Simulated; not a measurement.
Sg2+, configuration [Rn] 5f14 6d(up 2.25, down 0.75) 7s(up 0.5, down 0.5) (fractional occupations, a model configuration).

All-electron calculation, scalar-relativistic Kohn-Sham, r2SCAN, spin-polarised, spherical densities, finite nucleus; meta-GGA in the generalised Kohn-Sham scheme; Fermi nuclear charge, rms radius 5.97 fm (estimated from 0.836 A^(1/3) + 0.57 fm). Program: a radial shooting solver on a logarithmic mesh with Libxc functionals.

Energy parts (Ry):
| part | energy |
|---|---|
| total | -80917.0206 |
| kinetic | 102520.9745 |
| electron-nucleus | -211423.4330 |
| Hartree | 29212.4022 |
| exchange-correlation | -1226.9643 |

Orbitals (lengths in bohr, moments of r in powers of bohr; r(max) is where P^2 peaks; r(90%) holds 90 % of the orbital's charge):
1s up: occ. 1; eigenvalue (Ry) -12192.59; <r^2> 0.0001702; r(max) 0.006074; r(90%) 0.0205
1s down: occ. 1; eigenvalue (Ry) -12192.59; <r^2> 0.0001702; r(max) 0.006074; r(90%) 0.0205
2s up: occ. 1; eigenvalue (Ry) -2420.966; <r^2> 0.002492; r(max) 0.03812; r(90%) 0.0718
2s down: occ. 1; eigenvalue (Ry) -2420.962; <r^2> 0.002492; r(max) 0.03812; r(90%) 0.0718
2p up: occ. 3; eigenvalue (Ry) -1887.032; <r^2> 0.002455; r(max) 0.03432; r(90%) 0.0734
2p down: occ. 3; eigenvalue (Ry) -1887.029; <r^2> 0.002455; r(max) 0.03432; r(90%) 0.0734
3s up: occ. 1; eigenvalue (Ry) -640.5418; <r^2> 0.01607; r(max) 0.1093; r(90%) 0.174
3s down: occ. 1; eigenvalue (Ry) -640.5417; <r^2> 0.01607; r(max) 0.1093; r(90%) 0.174
3p up: occ. 3; eigenvalue (Ry) -496.4250; <r^2> 0.01853; r(max) 0.1160; r(90%) 0.189
3p down: occ. 3; eigenvalue (Ry) -496.4249; <r^2> 0.01853; r(max) 0.1160; r(90%) 0.189
3d up: occ. 5; eigenvalue (Ry) -398.0891; <r^2> 0.01570; r(max) 0.09582; r(90%) 0.179
3d down: occ. 5; eigenvalue (Ry) -398.0871; <r^2> 0.01570; r(max) 0.09582; r(90%) 0.179
4s up: occ. 1; eigenvalue (Ry) -178.3724; <r^2> 0.07220; r(max) 0.2424; r(90%) 0.361
4s down: occ. 1; eigenvalue (Ry) -178.3703; <r^2> 0.07220; r(max) 0.2424; r(90%) 0.361
4p up: occ. 3; eigenvalue (Ry) -131.5119; <r^2> 0.08851; r(max) 0.2664; r(90%) 0.402
4p down: occ. 3; eigenvalue (Ry) -131.5105; <r^2> 0.08851; r(max) 0.2664; r(90%) 0.402
4d up: occ. 5; eigenvalue (Ry) -93.86013; <r^2> 0.09557; r(max) 0.2690; r(90%) 0.425
4d down: occ. 5; eigenvalue (Ry) -93.85796; <r^2> 0.09557; r(max) 0.2690; r(90%) 0.425
4f up: occ. 7; eigenvalue (Ry) -57.35954; <r^2> 0.08823; r(max) 0.2286; r(90%) 0.421
4f down: occ. 7; eigenvalue (Ry) -57.35731; <r^2> 0.08823; r(max) 0.2286; r(90%) 0.421
5s up: occ. 1; eigenvalue (Ry) -44.34245; <r^2> 0.2880; r(max) 0.4887; r(90%) 0.714
5s down: occ. 1; eigenvalue (Ry) -44.33500; <r^2> 0.2881; r(max) 0.4887; r(90%) 0.714
5p up: occ. 3; eigenvalue (Ry) -29.14463; <r^2> 0.3777; r(max) 0.5521; r(90%) 0.822
5p down: occ. 3; eigenvalue (Ry) -29.13903; <r^2> 0.3778; r(max) 0.5522; r(90%) 0.822
5d up: occ. 5; eigenvalue (Ry) -15.81994; <r^2> 0.4970; r(max) 0.6103; r(90%) 0.957
5d down: occ. 5; eigenvalue (Ry) -15.81590; <r^2> 0.4969; r(max) 0.6104; r(90%) 0.957
5f up: occ. 7; eigenvalue (Ry) -3.57485; <r^2> 0.8808; r(max) 0.7020; r(90%) 1.33
5f down: occ. 7; eigenvalue (Ry) -3.56093; <r^2> 0.8720; r(max) 0.7018; r(90%) 1.32
6s up: occ. 1; eigenvalue (Ry) -8.12898; <r^2> 1.316; r(max) 1.001; r(90%) 1.54
6s down: occ. 1; eigenvalue (Ry) -8.10120; <r^2> 1.305; r(max) 1.000; r(90%) 1.53
6p up: occ. 3; eigenvalue (Ry) -4.40197; <r^2> 2.098; r(max) 1.219; r(90%) 1.97
6p down: occ. 3; eigenvalue (Ry) -4.33287; <r^2> 2.070; r(max) 1.214; r(90%) 1.95
6d up: occ. 2.25; eigenvalue (Ry) -1.52173; <r^2> 4.779; r(max) 1.672; r(90%) 3.07
6d down: occ. 0.75; eigenvalue (Ry) -1.42571; <r^2> 4.903; r(max) 1.665; r(90%) 3.12
7s up: occ. 0.5; eigenvalue (Ry) -1.62488; <r^2> 7.777; r(max) 2.380; r(90%) 3.77
7s down: occ. 0.5; eigenvalue (Ry) -1.54588; <r^2> 8.097; r(max) 2.409; r(90%) 3.85

The highest occupied level is 6d down at -19.398 eV. The electron density at the nucleus is 2.34e+07 e/bohr^3 (large components only). The density falls to 0.001 e/bohr^3 at r = 4.08 bohr. Summed over all electrons, <r^2> = 60.76 bohr^2, which gives a Langevin (diamagnetic) susceptibility term of -48.1 x 10^-6 cm^3/mol. Spin moment in Bohr magnetons: 1.5.

Run time: the run behind this needed 0.41 s of wall time on one thread (processor not recorded).
